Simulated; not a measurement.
Cm82+, 14 electrons, occupied as [Ne] 3s2 3p2. All-electron calculation, non-relativistic Kohn-Sham, PBE, spin-polarised, spherical densities, point nucleus; open shells are filled with parallel spins first (spin-orbit coupling, left out, can overturn this in heavy ions); relativity is left out, which matters for an element this heavy. Program: a radial shooting solver on a logarithmic mesh with Libxc functionals.

Unscreened Slater integrals over Kohn-Sham orbitals (cm^-1). They are taken over the spin-up orbitals.

F0(3p,3p): 1391700
F2(3p,3p): 699460
F0(3p,3s): 1342700
G1(3p,3s): 843470
F0(3p,2p): 1827100
F2(3p,2p): 487800
G0(3p,2p): 189340
G2(3p,2p): 213280
F0(3p,2s): 1757400
G1(3p,2s): 157340
F0(3s,3s): 1303800
F0(3s,2p): 1705700
G1(3s,2p): 181880
F0(3s,2s): 1658200
G0(3s,2s): 143940
F0(2p,2p): 3646300
F2(2p,2p): 1754700
F0(2p,2s): 3275500
G1(2p,2s): 1806800
F0(2s,2s): 3048900

Derived for the open shells (J is the average intra-shell exchange parameter used in DFT+U). 3p: J = F2/5 = 139900 cm^-1.

Timing: the run behind this took 0.08 s of wall time on one thread (processor not recorded).
